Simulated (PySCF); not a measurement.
A geometry optimisation, step by step.

Ga(SMe2)Cl3, C2H6Cl3GaS.
Bonds: Ga1–S2, Ga1–Cl11, Ga1–Cl12, Ga1–Cl13, S2–C3, S2–C4. Hydrogens: H5, H6, H7 on C3; H8, H9, H10 on C4.

Method: PBE0-D3(BJ)/def2-SVP geometry optimisation, gas phase in PySCF; density fitting, grid level 1; the optimiser is geomeTRIC in internal coordinates, started from a GFN2-xTB structure with every atom displaced at random (about 0.03 Å). The frame can shift and turn from step to step; on so coarse a grid that alone can change the energy by a few meV, and forces under 0.02 eV/Å are noise.

Step 0: E = -102909.7074 eV, largest atomic force 4.416 eV/Å
```
atom  x, y, z in Å  |  force x, y, z in eV/Å
Ga1     0.503    0.638   -1.887   -2.609   1.276   0.971
S2      0.422    0.649    0.740    2.136   0.175  -1.155
C3      0.922   -1.065    0.936    3.080   0.546   0.350
C4     -1.253    0.460    0.952   -3.949  -0.146   1.970
H5      0.465   -1.724    0.218   -0.515  -0.420  -0.452
H6      0.761   -1.346    1.977   -0.266  -0.288   0.212
H7      2.082   -1.081    0.782   -1.962   0.024   0.120
H8     -1.688   -0.254    0.229    0.082  -0.002   0.158
H9     -1.548    0.146    2.039    0.697   0.272  -1.711
H10    -1.815    1.418    0.818    0.644  -0.297  -0.177
Cl11    2.491    0.631   -2.241    2.628  -0.139  -0.438
Cl12   -0.586    2.519   -2.207    0.232  -0.433   0.110
Cl13   -0.724   -1.044   -2.333   -0.198  -0.568   0.042
```

Step 1: E = -102910.2603 eV, largest atomic force 1.202 eV/Å
```
atom  x, y, z in Å  |  force x, y, z in eV/Å
Ga1     0.478    0.635   -1.842   -0.769   0.607   0.696
S2      0.423    0.643    0.686    0.542  -0.106  -0.538
C3      0.969   -1.065    0.902    0.131  -0.041   0.260
C4     -1.324    0.494    0.931   -1.151   0.008   0.254
H5      0.465   -1.726    0.183   -0.072   0.014   0.087
H6      0.809   -1.375    1.944   -0.131  -0.032  -0.035
H7      2.048   -1.080    0.711    0.087   0.083  -0.107
H8     -1.793   -0.221    0.238    0.197  -0.037  -0.044
H9     -1.565    0.209    1.966    0.208  -0.089   0.043
H10    -1.794    1.474    0.766    0.237   0.064  -0.144
Cl11    2.553    0.647   -2.191    0.796  -0.097  -0.185
Cl12   -0.604    2.496   -2.120    0.029  -0.225  -0.098
Cl13   -0.635   -1.182   -2.152   -0.103  -0.149  -0.188
```

Step 2: E = -102910.3414 eV, largest atomic force 0.366 eV/Å
```
atom  x, y, z in Å  |  force x, y, z in eV/Å
Ga1     0.489    0.664   -1.808   -0.190   0.139   0.249
S2      0.424    0.623    0.667    0.131  -0.089  -0.203
C3      0.983   -1.073    0.946   -0.359  -0.048   0.053
C4     -1.351    0.484    0.922   -0.137   0.014  -0.221
H5      0.459   -1.755    0.258    0.032   0.040   0.044
H6      0.810   -1.355    1.995   -0.011   0.052  -0.057
H7      2.052   -1.083    0.735    0.288   0.002  -0.087
H8     -1.791   -0.252    0.235    0.066  -0.009  -0.057
H9     -1.555    0.212    1.958    0.005  -0.040   0.285
H10    -1.769    1.475    0.711   -0.015   0.057  -0.044
Cl11    2.601    0.638   -2.195    0.072  -0.072  -0.006
Cl12   -0.633    2.471   -2.148    0.027   0.084  -0.009
Cl13   -0.688   -1.101   -2.254    0.088  -0.130   0.053
```

Step 3: E = -102910.3596 eV, largest atomic force 0.158 eV/Å
```
atom  x, y, z in Å  |  force x, y, z in eV/Å
Ga1     0.474    0.667   -1.775    0.115   0.001   0.021
S2      0.420    0.626    0.642   -0.012  -0.034   0.128
C3      0.973   -1.068    0.936   -0.041  -0.024  -0.044
C4     -1.366    0.491    0.899    0.154  -0.027  -0.026
H5      0.433   -1.752    0.265    0.047   0.016  -0.007
H6      0.802   -1.333    1.988    0.051   0.045   0.008
H7      2.048   -1.082    0.704   -0.061  -0.024   0.021
H8     -1.781   -0.261    0.213   -0.020  -0.003   0.005
H9     -1.555    0.230    1.949   -0.037   0.061  -0.034
H10    -1.770    1.483    0.660   -0.073  -0.006   0.027
Cl11    2.602    0.607   -2.148   -0.097  -0.043  -0.005
Cl12   -0.606    2.495   -2.129   -0.041   0.031  -0.044
Cl13   -0.645   -1.153   -2.180    0.014   0.009  -0.050
```

Step 4: E = -102910.3642 eV, largest atomic force 0.064 eV/Å
```
atom  x, y, z in Å  |  force x, y, z in eV/Å
Ga1     0.479    0.667   -1.776    0.025   0.050   0.031
S2      0.420    0.626    0.651   -0.014   0.000   0.032
C3      0.972   -1.068    0.942   -0.020  -0.006  -0.021
C4     -1.365    0.491    0.899    0.046  -0.024  -0.009
H5      0.437   -1.753    0.270    0.006   0.003  -0.005
H6      0.807   -1.328    1.995    0.020   0.013   0.009
H7      2.046   -1.083    0.710   -0.017  -0.003   0.001
H8     -1.779   -0.266    0.218   -0.002  -0.002   0.004
H9     -1.564    0.239    1.950   -0.009   0.029  -0.018
H10    -1.782    1.478    0.656   -0.008  -0.004  -0.004
Cl11    2.603    0.587   -2.150   -0.036  -0.036  -0.002
Cl12   -0.595    2.499   -2.145   -0.007  -0.010  -0.009
Cl13   -0.650   -1.142   -2.198    0.016  -0.008  -0.009
```

Step 5: E = -102910.3658 eV, largest atomic force 0.049 eV/Å
```
atom  x, y, z in Å  |  force x, y, z in eV/Å
Ga1     0.484    0.667   -1.766   -0.003   0.049  -0.008
S2      0.420    0.629    0.657   -0.027   0.013   0.016
C3      0.970   -1.065    0.946    0.006   0.001  -0.005
C4     -1.366    0.493    0.893   -0.002  -0.002  -0.015
H5      0.433   -1.751    0.276   -0.015  -0.003   0.002
H6      0.814   -1.322    2.002   -0.001  -0.006   0.004
H7      2.042   -1.082    0.710    0.017   0.002  -0.009
H8     -1.773   -0.274    0.218    0.004  -0.002   0.005
H9     -1.576    0.258    1.944    0.001   0.003   0.013
H10    -1.787    1.473    0.634    0.013   0.001  -0.019
Cl11    2.604    0.557   -2.142   -0.002  -0.021   0.001
Cl12   -0.583    2.501   -2.154    0.004  -0.017   0.011
Cl13   -0.650   -1.137   -2.195    0.005  -0.018   0.002
```

Step 6: E = -102910.3664 eV, largest atomic force 0.030 eV/Å
```
atom  x, y, z in Å  |  force x, y, z in eV/Å
Ga1     0.487    0.666   -1.759   -0.005   0.017  -0.025
S2      0.418    0.632    0.662   -0.016   0.013   0.005
C3      0.968   -1.062    0.950    0.025   0.003  -0.001
C4     -1.369    0.495    0.886   -0.018   0.005   0.002
H5      0.427   -1.748    0.284   -0.015  -0.004   0.007
H6      0.822   -1.317    2.007   -0.008  -0.011   0.000
H7      2.039   -1.080    0.705    0.006   0.005  -0.009
H8     -1.768   -0.283    0.221    0.001  -0.003   0.005
H9     -1.589    0.281    1.940    0.004  -0.004   0.006
H10    -1.789    1.471    0.606    0.015   0.001  -0.017
Cl11    2.604    0.528   -2.133    0.013  -0.004   0.003
Cl12   -0.571    2.503   -2.156    0.003  -0.011   0.013
Cl13   -0.648   -1.138   -2.191   -0.004  -0.007   0.008
```

Step 7: E = -102910.3664 eV, largest atomic force 0.023 eV/Å
```
atom  x, y, z in Å  |  force x, y, z in eV/Å
Ga1     0.488    0.664   -1.757    0.000  -0.012  -0.020
S2      0.416    0.634    0.664   -0.003   0.001   0.002
C3      0.968   -1.060    0.952    0.014   0.003   0.001
C4     -1.371    0.498    0.882   -0.014   0.007   0.004
H5      0.421   -1.747    0.291   -0.006  -0.002   0.006
H6      0.829   -1.314    2.011   -0.005  -0.005  -0.001
H7      2.037   -1.079    0.699    0.002   0.002  -0.005
H8     -1.766   -0.290    0.227    0.001  -0.002   0.004
H9     -1.597    0.300    1.938    0.003  -0.001   0.003
H10    -1.788    1.469    0.583    0.004  -0.001  -0.008
Cl11    2.606    0.511   -2.127    0.010   0.006   0.003
Cl12   -0.566    2.502   -2.155   -0.001  -0.001   0.006
Cl13   -0.647   -1.141   -2.186   -0.005   0.003   0.006
```

Task: Summarise the path.

Result: The energy falls by 15.20 kcal/mol from step 0 to step 7; nine tenths of that is first reached at step 2. It falls at every step. The largest force goes from 4.416 to 0.023 eV/Å. Among the bonds Ga1–S2 changes most, from 2.629 to 2.422 Å; the atoms move by 0.122 Å rms after alignment.

Task: Follow the three bonds and two angles with the largest change from start to end.

Result: 
```json
{"step": "0", "E above end (kcal/mol)": "15.20", "largest force (eV/Å)": "4.416", "Ga1–S2 (Å)": "2.629", "Ga1–Cl11 (Å)": "2.020", "S2–C4 (Å)": "1.698", "H9–C4–H10 (°)": "102.3", "Cl11–Ga1–Cl13 (°)": "121.9"}
{"step": "1", "E above end (kcal/mol)": "2.45", "largest force (eV/Å)": "1.202", "Ga1–S2 (Å)": "2.529", "Ga1–Cl11 (Å)": "2.104", "S2–C4 (Å)": "1.771", "H9–C4–H10 (°)": "106.2", "Cl11–Ga1–Cl13 (°)": "119.4"}
{"step": "2", "E above end (kcal/mol)": "0.58", "largest force (eV/Å)": "0.366", "Ga1–S2 (Å)": "2.476", "Ga1–Cl11 (Å)": "2.147", "S2–C4 (Å)": "1.799", "H9–C4–H10 (°)": "109.7", "Cl11–Ga1–Cl13 (°)": "119.2"}
{"step": "3", "E above end (kcal/mol)": "0.16", "largest force (eV/Å)": "0.158", "Ga1–S2 (Å)": "2.418", "Ga1–Cl11 (Å)": "2.162", "S2–C4 (Å)": "1.809", "H9–C4–H10 (°)": "111.1", "Cl11–Ga1–Cl13 (°)": "116.8"}
{"step": "4", "E above end (kcal/mol)": "0.05", "largest force (eV/Å)": "0.064", "Ga1–S2 (Å)": "2.427", "Ga1–Cl11 (Å)": "2.158", "S2–C4 (Å)": "1.807", "H9–C4–H10 (°)": "110.4", "Cl11–Ga1–Cl13 (°)": "116.5"}
{"step": "5", "E above end (kcal/mol)": "0.01", "largest force (eV/Å)": "0.049", "Ga1–S2 (Å)": "2.424", "Ga1–Cl11 (Å)": "2.156", "S2–C4 (Å)": "1.806", "H9–C4–H10 (°)": "110.0", "Cl11–Ga1–Cl13 (°)": "115.9"}
{"step": "6", "E above end (kcal/mol)": "0.00", "largest force (eV/Å)": "0.030", "Ga1–S2 (Å)": "2.423", "Ga1–Cl11 (Å)": "2.155", "S2–C4 (Å)": "1.805", "H9–C4–H10 (°)": "110.0", "Cl11–Ga1–Cl13 (°)": "115.2"}
{"step": "7", "E above end (kcal/mol)": "0.00", "largest force (eV/Å)": "0.023", "Ga1–S2 (Å)": "2.422", "Ga1–Cl11 (Å)": "2.155", "S2–C4 (Å)": "1.805", "H9–C4–H10 (°)": "110.1", "Cl11–Ga1–Cl13 (°)": "114.8"}
```

What follows is the cost of the whole optimisation. Time: 6.7 min wall, 4.7 min CPU; peak memory 0.83 GiB. Hardware: one thread of an Intel Xeon at 2.50 GHz, shared host with 64 logical CPUs at a one-minute load of 59.
